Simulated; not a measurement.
Ionisation ladder of californium, from Cf LXXXIX to Cf XCVIII. Each ion is in the ground configuration listed by NIST, and IE = E(next ion) - E(this ion), with E = 0 for the bare nucleus. Calculated with a radial shooting solver on a logarithmic mesh with Libxc functionals: non-relativistic Kohn-Sham, LDA (Slater exchange, Perdew-Wang correlation), spin-unpolarised, spherical densities, point nucleus; relativity is left out, which matters for an element this heavy.

species    configuration  E (hartree)  IE, Delta-SCF (eV)  -e(HOMO) (eV)  HOMO  <r> HOMO (bohr)  IE, NIST (eV)    kind  error (eV)
Cf LXXXIX           [Ne]  -18352.1246               28419          28198    2p           0.0534          29000  theory      -581.5
Cf XC       [He] 2s2 2p5  -17307.7639               28860          28639    2p           0.0532          29500  theory      -640.5
Cf XCI      [He] 2s2 2p4  -16247.1955               29302          29080    2p           0.0529          30000  theory      -698.5
Cf XCII     [He] 2s2 2p3  -15170.3851               29744          29523    2p           0.0527          30500  theory      -756.2
Cf XCIII    [He] 2s2 2p2  -14077.3213               30185          29965    2p           0.0525          36500  theory     -6314.7
Cf XCIV     [He] 2s2 2p1  -12968.0311               30624          30405    2p           0.0523          37100  theory     -6475.8
Cf XCV          [He] 2s2  -11842.6120               31235          31057    2s           0.0622          37900  theory     -6664.9
Cf XCVI         [He] 2s1  -10694.7421               31571          31410    2s           0.0620          38444  theory     -6872.3
Cf XCVII            [He]   -9534.5223              129040         128302    1s           0.0154         150593  theory    -21553.1
Cf XCVIII            1s1   -4792.3919              130408         129764    1s           0.0153         153124  theory    -22716.4

Reference values: NIST Atomic Spectra Database (exp. = measured, semi-emp. = semi-empirical, theory = theoretical value adopted there). Errors are taken from the NIST values before rounding. The ionisation energy per charge of the ion left behind rises most, in proportion, at Cf XCVII ([He]), from 328.87 to 1330.3 eV. Relativity is left out here, which matters for elements this heavy. Spin polarisation and multiplet splitting are left out, so open shells lie too high by an amount that depends on their filling.

Beside tabulated values, note that spin-unpolarised runs miss the spin-polarisation part of the exchange energy of open shells.

Cost: 10 timed runs behind this took 0.02 to 0.04 s of wall time each (median 0.03 s), on one thread (processor not recorded).
